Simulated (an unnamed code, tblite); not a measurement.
Forces on the cluster C₂₂⁻ at its PBE-D4/def2-SVP geometry. Charge -1, multiplicity 2.

The xTB rows come from tblite. Single mean-field runs in def2-TZVP are fitted with def2-universal-jkfit. At PBE-D4/def2-TZVP the charge -1 doublet is spin-contaminated (final ⟨S²⟩ up to 1.19, 0.75 for a pure state). Another isomer (doublet) lies 2.76 eV lower at PBE0-D4/def2-TZVP; other spin states weren't run for this one.

GFN1-xTB (tblite), largest force 1.90 eV/Å:

```xyz
22
positions Å, forces eV/Å
C    -0.385    2.093    0.067   -0.221   -0.219   -0.122
C    -1.334   -1.523   -0.629    0.372    0.572   -0.109
C    -3.787   -1.139   -1.371    0.797   -0.065    0.259
C    -1.824   -3.047   -1.640    0.036    1.483    1.191
C     1.006    1.818    0.198   -0.434    0.170    0.198
C     0.622    3.690    1.321    0.427   -1.015   -0.539
C    -2.623   -1.923   -1.167    0.177   -1.157   -0.626
C    -2.603    1.081   -0.667    0.378   -1.346   -0.132
C     1.726    2.735    1.099    0.001   -0.089    0.579
C     2.662    1.935    1.734   -0.817   -0.133   -0.636
C    -0.692   -2.847   -0.720    0.210    0.127   -0.211
C     2.700    0.598    1.125    0.249   -0.102   -0.037
C     0.595   -3.040   -0.351   -0.578    0.808   -0.040
C     0.819   -0.595   -0.149    0.023   -0.007    0.034
C    -1.206    1.010   -0.387   -0.060    0.423    0.232
C     1.557    0.526    0.241    0.080   -0.249    0.401
C    -0.493    3.403    0.739    0.566   -0.436   -0.038
C    -3.323    0.084   -1.054    0.627    0.766    0.235
C    -0.558   -0.340   -0.494   -0.236   -0.573   -0.051
C     2.634   -1.821    0.765   -0.788    0.519   -0.345
C     1.388   -1.964    0.097   -0.130   -0.071    0.116
C     3.117   -0.736    1.245   -0.678    0.594   -0.358
```

GFN2-xTB (tblite), largest force 1.73 eV/Å:

```
C -0.418 -0.309 -0.193
C 0.625 0.865 -0.017
C 0.604 -0.359 0.185
C -0.045 1.032 0.687
C -0.348 0.073 0.212
C 0.806 -1.139 -0.446
C 0.020 -0.851 -0.410
C 0.499 -1.651 -0.135
C -0.311 0.046 0.428
C -0.749 -0.275 -0.494
C 0.443 0.301 0.127
C 0.248 -0.092 -0.144
C -0.506 0.961 -0.008
C -0.017 0.090 0.064
C -0.036 0.675 0.317
C -0.081 -0.301 0.456
C 0.478 -0.669 -0.178
C 0.921 1.173 0.301
C -0.230 -0.709 -0.034
C -0.925 0.577 -0.431
C -0.141 -0.112 0.121
C -0.838 0.674 -0.408
```

PBE-D4/def2-TZVP (unnamed code), largest force 0.67 eV/Å:

```
C 0.101 -0.126 -0.043
C 0.020 0.237 -0.001
C 0.241 0.221 0.087
C -0.018 0.000 0.020
C -0.156 -0.157 0.100
C -0.478 -0.299 -0.334
C 0.181 0.108 0.072
C -0.096 -0.489 -0.117
C 0.138 -0.299 0.052
C -0.262 0.166 -0.103
C 0.282 0.113 0.074
C -0.140 -0.171 -0.163
C -0.268 0.304 -0.025
C 0.003 0.185 0.086
C -0.053 0.018 0.025
C -0.069 -0.094 0.021
C 0.616 0.037 0.262
C 0.427 0.042 0.142
C 0.052 -0.107 0.036
C -0.018 0.602 0.089
C -0.019 -0.024 0.060
C -0.484 -0.268 -0.340
```

Wall times with 22 atoms in the input: PBE-D4/def2-TZVP single point in the unnamed code, 21 s on one NVIDIA H100 GPU, with 2 threads of AMD EPYC 7R13. The times give a sense of scale. The hosts and some GPUs were shared with other jobs. The unnamed code was a development build.
